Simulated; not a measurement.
Total energies of InSi₂₀H₃₂, a doped nanocrystal cut from the lattice of silicon (In on an inner site) from the program at PBE-D4/def2-SVP, gas phase (1 Eh = 27.2114 eV = 2625.5 kJ/mol). The reference geometry is relaxed at PBE-D4/def2-SVP.

```xyz
53

Si   -0.685   -4.103   -0.587
Si    2.119   -2.097   -2.633
Si   -0.503    0.114   -4.156
Si    2.209   -2.830    1.843
In   -0.366   -0.461   -0.060
Si   -0.422   -1.208    3.965
Si    2.235    1.088    2.428
Si    2.168    1.820   -2.048
Si   -0.686    3.944   -3.328
Si   -0.636    3.136    0.492
Si   -0.590    2.685    4.361
Si    0.670   -4.531    1.300
Si    0.573   -3.878   -2.574
Si   -2.228   -2.336   -0.230
Si    0.888   -0.131   -2.277
Si   -1.856    2.043   -4.088
Si    0.966   -0.858    2.102
Si   -2.222    1.396    0.205
Si   -1.776    0.651    4.473
Si    0.720    2.896    2.413
Si    0.665    3.534   -1.440
H    -1.540   -5.344   -0.784
H     2.812   -2.113   -3.975
H     3.157   -2.295   -1.559
H    -1.388   -1.101   -4.297
H     0.360    0.192   -5.394
H     3.225   -2.700    0.738
H     2.932   -3.219    3.111
H    -1.309   -2.403    3.707
H     0.425   -1.527    5.174
H     3.259    1.230    1.332
H     2.954    1.107    3.756
H     2.835    2.233   -3.339
H     3.233    1.638   -0.998
H     0.234    4.388   -4.440
H    -1.656    5.066   -3.053
H    -1.437    4.405    0.720
H     0.351    2.737    5.541
H    -1.549    3.845    4.479
H     1.389   -5.828    1.015
H    -0.241   -4.762    2.480
H     1.278   -5.200   -2.766
H    -0.400   -3.710   -3.715
H    -3.174   -2.174   -1.391
H    -3.014   -2.526    1.042
H    -2.384    2.330   -5.474
H    -3.044    1.790   -3.198
H    -3.123    1.256    1.402
H    -3.060    1.612   -1.025
H    -2.937    0.695    3.515
H    -2.344    0.500    5.863
H     1.483    4.199    2.515
H     1.430    4.805   -1.143
```

```csv
state,geometry,energy (Eh)
charge 0 doublet,reference,-5994.65211
charge 1 singlet,reference,-5994.38812
charge -1 singlet,reference,-5994.77693
charge -1 singlet,relaxed at PBE-D4/def2-SVP,-5994.80531
free Si atom (triplet),–,-289.12416
free In atom (doublet),–,-190.11196
free H atom (doublet),–,-0.49863
```

In the def2 sets In takes a core potential; there is no spin–orbit coupling. Single mean-field runs in def2-SVP are fitted with def2-universal-jkfit.

Task: Work out the vertical ionisation energy to the singlet.

Result: E(charge 1 singlet) − E(charge 0 doublet) = -5994.38812 − (-5994.65211) = 0.26399 Eh = 7.18 eV. For comparison, −ε of the highest occupied level of the spin that leaves is 5.48 eV at this level, 1.70 eV less.

Task: Work out the vertical electron affinity, to the singlet.

Result: E(charge 0 doublet) − E(charge -1 singlet) = -5994.65211 − (-5994.77693) = 0.12482 Eh = 3.40 eV. The basis lacks diffuse functions, which makes affinities too small.

Task: Give the fundamental gap IE − EA, the Mulliken electronegativity (IE + EA)/2 and the hardness (IE − EA)/2.

Result: From the values in Eh: IE − EA = 0.26399 − 0.12482 = 0.13917 Eh = 3.79 eV; (IE + EA)/2 = 5.29 eV; (IE − EA)/2 = 1.89 eV.

Task: How much does the charge -1 singlet relax, and what is the adiabatic electron affinity?

Result: Relaxation: -5994.77693 − (-5994.80531) = 0.02838 Eh = 0.77 eV. Adiabatic electron affinity: 0.15320 Eh = 4.17 eV, without zero-point energy. 

Task: What is the binding energy per atom against free atoms?

Result: Atoms: 20 × (-289.12416) + 1 × (-190.11196) + 32 × (-0.49863) = -5988.55132 Eh. Binding: -5988.55132 − (-5994.65211) = 6.10079 Eh = 166.01 eV, or 3.13 eV for each of 53 atoms (no zero-point energy, no counterpoise term).

A triplet lies near this restricted singlet, and broken spin symmetry wasn't tried.

Time and hardware: 4 timed runs behind this (PBE-D4/def2-SVP single point; inputs of 53 atoms) took 9.5 to 19 s of wall time each, on one NVIDIA H100 GPU, with 2 threads of AMD EPYC 7R13. Launch command: `dft run in.yaml --threads 2 --pin off --events-out ev --progress --plain --max-ram 32768MiB --backend cuda --devices 0, --max-vram 18GiB`. The hosts and some GPUs were shared, so the times are rough. The program was a development build.
